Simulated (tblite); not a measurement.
C5H5NO2Si.
Numbering: `[CH:1]#[C:2]/[CH:3]=[C:4](/[C:5]#[N:6])[O:7][SiH2:8][OH:9]` (hydrogens: H10 on C1; H11 on C3; H12, H13 on Si8; H14 on O9)

Structure used (GFN2-xTB), in Å, numbered top down from 1:
```xyz
14
C5H5NO2Si angstrom
C      2.6247   -0.7976    0.4514
C      1.4897   -1.1836    0.3509
C      0.1917   -1.6967    0.2347
C     -0.9412   -0.9613    0.2089
C     -2.1742   -1.6650    0.0905
N     -3.1570   -2.2471   -0.0039
O     -1.0683    0.3622    0.2808
Si    -0.0568    1.6255    0.4197
O     -1.1718    2.7943    0.3898
H      3.6104   -0.4507    0.5399
H      0.1045   -2.7727    0.1629
H      0.8354    1.7003   -0.7306
H      0.6451    1.5795    1.6970
H     -0.9329    3.7124    0.4458
```

Computed with GFN2-xTB (tblite): harmonic, unscaled wavenumbers at the GFN2-xTB geometry, gas phase. Against measured fundamentals such values can be off by several per cent, at times by over 20. Modes of hydrogen on silicon can be 10 to 20 % off. One conformer, not necessarily the lowest.

Harmonic wavenumbers (cm⁻¹): 57.7, 80.4, 97.3, 107.9, 109.3, 176.2, 235.2, 243.0, 294.2, 351.7, 440.7, 491.5, 531.5, 577.3, 596.6, 631.8, 641.7, 642.6, 725.4, 761.0, 789.6, 805.0, 825.4, 928.2, 996.7, 1071.4, 1177.5, 1331.5, 1606.9, 2234.4, 2284.3, 2323.6, 2368.9, 3062.9, 3398.7, 3723.0.

A = 1533, B = 1190, C = 675.4 MHz; mass 139.009 u (most abundant isotopes); point group Cs, symmetry number 1.

Task: Zero-point energy?

Result: Half the sum of the wavenumbers: 18360 cm⁻¹ = 52.49 kcal/mol.

Task: Give the ideal-gas entropy at 350 K and 1 bar in the rigid-rotor, harmonic-oscillator model (classical rotation).

Result: Translation 41.52, rotation 30.42, vibration 38.28: S = 110.2 cal/(mol K).

Task: And Cp and H(350 K) − H(0)?

Result: Cp = 44.05 cal/(mol K), of which vibrations give 36.10 (their classical limit is 36 R = 71.5); H(350 K) − H(0) = 9.69 kcal/mol without the zero-point energy, 6.91 from vibrations.

Task: How do the functions run with temperature in this model?

Result: 
```csv
T (K),S (cal/(mol K)),Cp (cal/(mol K)),H − H(0) (kcal/mol),G − H(0) (kcal/mol),ln q(vib)
100,71.7,20.6,1.40,-5.78,1.88
200,89.3,31.1,3.99,-13.87,4.93
300,103.7,40.3,7.58,-23.53,7.89
500,127.4,52.2,16.96,-46.75,13.42
800,154.2,61.6,34.19,-89.20,20.60
1000,168.4,65.6,46.93,-121.50,24.74
```

q(vib) and H(0) count from the zero-point level.

Task: What must be added to the electronic energy to get the Gibbs energy at 350 K and 1 bar?

Result: ZPE + [H(350 K) − H(0)] − T·S = 52.49 + 9.69 − 38.58 = 23.60 kcal/mol.

Task: Which modes carry the vibrational entropy at 350 K?

Result: 57.7 cm⁻¹: 4.85; 80.4 cm⁻¹: 4.20; 97.3 cm⁻¹: 3.82; 107.9 cm⁻¹: 3.62; 109.3 cm⁻¹: 3.59; 176.2 cm⁻¹: 2.67 cal/(mol K); the other 30 give 15.53 together.

Hindered rotation and anharmonicity are outside this model. Other conformers, if any are populated, would add a mixing term that is left out.

Hardware: Arm Neoverse V2, one thread, no GPU, shared host. Cost: 0.41 s. The figure is for the frequency step alone.
